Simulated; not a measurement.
Consider the formal hydrolysis of a Ga–S bond: `C[CH](C)[Ga]([OH])[SH]` + H₂O → `C[CH](C)[Ga]([OH])[OH]` + H₂S.

Isolated molecules relaxed with PBE0-D4/def2-TZVP; ΔE leaves out vibrations. CCSD(T)/CBS adds triple-zeta CCSD(T) − MP2 to the extrapolated MP2 energy (def2 sets, frozen cores). This one scheme is used for every species. Functionals use def2-TZVPP. For Ga outer-core shells are correlated without core-valence functions, which leaves a few kJ/mol of doubt a bond. Scalar relativity is left out up to krypton. One conformer a species, not always the lowest.

`C[CH](C)[Ga]([OH])[SH]`:

```xyz
15

C    -0.591    0.406   -1.644
C    -0.495   -0.380   -0.341
C     0.399   -1.607   -0.478
Ga    0.064    0.780    1.160
O     0.989    0.224    2.592
S    -0.375    2.934    1.278
H    -1.256    1.269   -1.559
H    -0.974   -0.228   -2.452
H     0.387    0.778   -1.963
H    -1.504   -0.716   -0.068
H     0.041   -2.261   -1.281
H     0.428   -2.205    0.437
H     1.429   -1.332   -0.724
H     1.223   -0.706    2.573
H     0.235    3.045    2.470
```

H₂O:

Z-matrix (Å, degrees):
```
O
H 1 0.960
H 1 0.960 2 105.1
```

`C[CH](C)[Ga]([OH])[OH]`:

```xyz
15

C     0.387    0.947   -1.425
C     0.117    0.669    0.051
C    -1.326    0.972    0.436
Ga    0.653   -1.167    0.528
O     2.192   -1.863   -0.050
O    -0.257   -2.341    1.535
H     1.425    0.748   -1.698
H     0.172    1.995   -1.664
H    -0.247    0.335   -2.073
H     0.778    1.312    0.645
H    -1.510    0.829    1.504
H    -2.031    0.338   -0.109
H    -1.580    2.011    0.198
H     2.326   -2.763    0.257
H    -1.099   -2.021    1.863
```

H₂S:

```xyz
3

S     0.147    0.540   -0.265
H    -0.323    0.195    0.943
H     0.176   -0.736   -0.678
```

```json
{"level": "r2SCAN", "ΔE (eV)": "0.32"}
{"level": "HF/def2-QZVPP", "ΔE (eV)": "0.24"}
```

(1) What does CCSD(T)/CBS give? (An estimate is asked.)

Largest T1 diagnostic among the species: 0.013.

## Answers

(1) The calculation gave: +0.35 eV. The listed levels differ from it by -0.03, -0.11 eV.

The D4 term adds +0.06 eV with B3LYP and +0.03 eV with PBE0; it sums over pairs of atoms, weighted by their polarisabilities, and B3LYP, whose exchange is more repulsive, gets the larger term. In def2-TZVPP, CCSD(T) changes the Hartree–Fock value by +0.04 eV (the triples alone add +0.02 eV) and MP2 changes it by +0.07 eV.

B3LYP here is the variant with VWN-RPA as its local correlation; programs differ in this.

CCSD(T)/CBS has its own doubt, a few kJ/mol and more with outer-core shells, so smaller differences from it don't rank the levels.

Wall times of runs on species here (3 to 15 atoms): PBE0-D4/def2-TZVPP single point (4 runs), 0.2 to 9.5 s each on 2 threads, plus one NVIDIA H100 GPU for 2 of the runs; PBE0-D4/def2-TZVP vibrational analysis (2 runs), 0.8 to 2.9 s each on 2 threads; CCSD(T)/def2-QZVPP single point (2 runs), 1.4 to 8 s each on 2 threads; CCSD(T)/def2-TZVPP single point (4 runs), 0.3 to 19 s each on 2 threads, plus one NVIDIA H100 GPU for 2 of the runs; MP2/def2-QZVPP single point (2 runs), 6 to 14 s each on one NVIDIA H100 GPU, with 2 threads; PBE0-D4/def2-TZVP relaxation (4 runs), 0.6 to 91 s each on 2 threads, plus one NVIDIA H100 GPU for 2 of the runs. The processor was AMD EPYC 7R13 (where recorded). Some hosts and some GPUs were shared with other jobs. The program was a development build.
